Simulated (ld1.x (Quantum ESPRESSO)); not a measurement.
# Pseudopotential generation for Zn (Z = 30): PAW, LDA (PZ), scalar-relativistic.

| Quantity | Value |
| --- | --- |
| Element | Zn (Z = 30) |
| Generator | ld1.x (Quantum ESPRESSO) 7.5 |
| Type | PAW |
| Functional | LDA (PZ) |
| Relativity | scalar-relativistic |
| Frozen core | [Ne] |
| Valence charge | 20 |
| Reference configuration | 3s2 3p6 3d10 4s2 4p0 |
| Partial waves | 3s (bound): rcut 0.95, rcutus 1.25 bohr; 4s (bound): rcut 0.95, rcutus 1.25 bohr; 3p (bound): rcut 1.00, rcutus 1.40 bohr; 4p (bound, empty): rcut 1.00, rcutus 1.40 bohr; 3d (bound): rcut 0.85, rcutus 0.90 bohr; 3d channel at 2.7 Ry: rcut 0.85, rcutus 0.90 bohr |
| Local potential | all-electron potential smoothed inside 1.10 bohr (lloc = -1) |
| Core correction | Bessel-smoothed model core inside 0.80 bohr |
| Augmentation charge | PSQ, inside the norm-conserving radii |

All-electron outer shells of the reference configuration (LDA (PZ), scalar-relativistic, ld1.x):

```tsv
shell	level (eV)	outermost node (bohr)	outermost maximum (bohr)
2s	-1156.18	0.07	0.19
2p	-1003.46	–	0.15
3s	-128.62	0.28	0.59
3p	-83.26	0.25	0.59
3d	-10.42	–	0.56
4s	-6.23	0.85	2.09
4p	-1.23	0.92	3.04
```

(1) Is the overlap operator S = 1 + Σ q|β⟩⟨β| positive definite (Bessel basis up to 400 Ry)?

Results:

(1) No: its lowest eigenvalue is -0.376, in the p channel, so the generalised eigenproblem breaks down once the basis is large enough.

Its largest configuration-test error is +4.4 meV (3s2 3p6 3d9 4s0 4p0). Test run stopped at test 5 of 9 (negative rho).

The ghost test of this file was not conclusive. Its overlap operator is not positive definite in a basis up to 400 Ry (lowest eigenvalue s -0.0033, p -0.38), so the file is unfit for use: the generalised eigenproblem breaks down once the basis is large enough, and its test numbers describe a broken file.

The run behind this needed 1.2 s on one thread (processor not recorded).
